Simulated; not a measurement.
Cost against result

Saddle point of CH10N2Si, singlet (CH₇NSi ([CH3][NH][SiH3]) + NH₃ → SiNH₅ ([NH2][SiH3]) + CH₅N ([CH3][NH2]); bonds formed: Si1–N8, N2–H7; bonds broken: Si1–N2, H7–N8), PBE0-D4/def2-TZVP structure:

```
14
angstrom
Si -0.8196 0.8088 0.4150
N -0.0548 -0.8040 -0.2469
C 0.3976 -0.7771 -1.6312
H -1.8628 0.8185 -0.7106
H -0.1344 2.0824 0.0329
H -1.7781 0.7365 1.5612
H 0.6993 -0.5765 0.6899
N 0.7151 0.3869 1.6552
H -0.6779 -1.5890 -0.0878
H -0.4154 -0.4899 -2.3051
H 0.7911 -1.7482 -1.9381
H 1.1950 -0.0381 -1.7326
H 1.4610 1.0693 1.6942
H 0.4838 0.1204 2.6039
```

Barriers are electronic and count from the start structure reached by relaxing down the imaginary mode.

Program: an electronic-structure code. Basis: as named in each row. Cores are frozen in the correlated methods. B3LYP uses VWN-RPA correlation. Extrapolation: Hartree–Fock as exp(−7.88 √X), correlation as X^−2.97.

Times are rough, for one single point on 8 threads of a shared host (Intel Xeon Platinum 8488C).

The estimate by CCSD(T) at an estimated basis limit (MP2 extrapolated from triple and quadruple zeta, plus CCSD(T) − MP2 in triple zeta) is 1.438 eV.

| method | basis | time (s) | barrier (eV) | method less estimate |
| --- | --- | --- | --- | --- |
| HF | STO-3G | under 1 | 1.879 | 0.441 |
| PBE-D4 | STO-3G | under 1 | 0.029 | -1.409 |
| SPW92 | def2-SVP | under 1 | 0.536 | -0.902 |
| B3LYP-D4 | 6-31G | under 1 | 0.881 | -0.557 |
| PBE-D4 | def2-SVP | under 1 | 0.920 | -0.519 |
| PBE0-D4 | def2-SVP | under 1 | 1.076 | -0.362 |
| SPW92 | def2-TZVPP | under 1 | 0.760 | -0.679 |
| PBE-D4 | def2-TZVPP | under 1 | 1.117 | -0.321 |
| BLYP-D4 | def2-TZVPP | under 1 | 1.331 | -0.107 |
| B3LYP-D4 | def2-TZVPP | 1 | 1.421 | -0.018 |
| BHLYP-D4 | def2-TZVPP | 1 | 1.583 | 0.145 |
| PBE0-D4 | def2-TZVPP | 1 | 1.246 | -0.192 |
| wB97M-V | def2-SVP | 2 | 1.182 | -0.256 |
| CAM-B3LYP-D4 | def2-TZVPP | 2 | 1.439 | 0.001 |
| r2SCAN-D4 | def2-TZVPP | 2 | 1.240 | -0.198 |
| r2SCAN0-D4 | def2-TZVPP | 2 | 1.325 | -0.113 |
| CCSD(T) | def2-SVP | 2 | 1.413 | -0.025 |
| RPA on PBE | def2-TZVPP | 2 | 1.443 | 0.004 |
| B2PLYP | def2-TZVPP | 2 | 1.472 | 0.034 |
| PBE-QIDH | def2-TZVPP | 2 | 1.344 | -0.094 |
| B97M-V | def2-TZVPP | 3 | 1.395 | -0.043 |
| wB97X-V | def2-TZVPP | 3 | 1.408 | -0.030 |
| wB97M-V | def2-TZVPP | 3 | 1.382 | -0.056 |
| MP2 | def2-QZVPP | 11 | 1.372 | -0.066 |
| CCSD(T) | def2-TZVPP | 47 | 1.437 | -0.001 |

All methods are single points on the PBE0-D4 structures.

The T1 diagnostic stays at or below 0.010.

Labels in which every atom is bracketed show which atoms are joined, not bond orders.
